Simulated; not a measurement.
`C[O][Mo]([F])([F])([F])([F])[O]C` + `[O]=[W]([OH])([OH])=[S]` → `C[O][W](=[O])([OH])=[S]` + `C[O][Mo]([OH])([F])([F])([F])[F]`  (substitution at a C–O bond)

Calculated with an electronic-structure code (gas phase, PBE0-D4/def2-TZVP geometries, no zero-point term in ΔE). CBS: MP2 limit from def2 TZ/QZ plus the TZ coupled-cluster correction, frozen cores. def2 core potentials past Kr. For Mo, W outer-core shells are correlated without core-valence functions, which leaves a few kJ/mol of doubt a bond. Each species was taken in one conformer, which may not be the lowest.

```tsv
species	CCSD(T)/CBS(def2) energy (Eh)
`C[O][Mo]([F])([F])([F])([F])[O]C`	-697.52575
`[O]=[W]([OH])([OH])=[S]`	-691.63911
`C[O][W](=[O])([OH])=[S]`	-730.88367
`C[O][Mo]([OH])([F])([F])([F])[F]`	-658.27376
```

(1) Work out ΔE.

Largest T1 diagnostic among the species: 0.024, so the coupled-cluster value is less sure than usual.

## Answers

(1) ΔE = (-730.88367) + (-658.27376) − (-697.52575) − (-691.63911) = 0.00743 Eh = +0.20 eV.

At CCSD(T), def2-SVP lies +0.04 eV from the extrapolated value and def2-TZVPP −0.01 eV. Leaving LDA and LC-ωPBE aside and taking each functional with its dispersion term where it has one, the values, not all of them listed here, spread over 0.03 eV, from ωB97X-V to B2PLYP.

Wall-clock times of runs on species here: PBE0-D4/def2-TZVP vibrational analysis (4 runs), 95 s to 4.3 min each. They ran on 4 threads of AMD EPYC 7R13 or Arm Neoverse V1, plus one NVIDIA H100 GPU for 2 of the runs. Shared hosts and GPUs; development build.
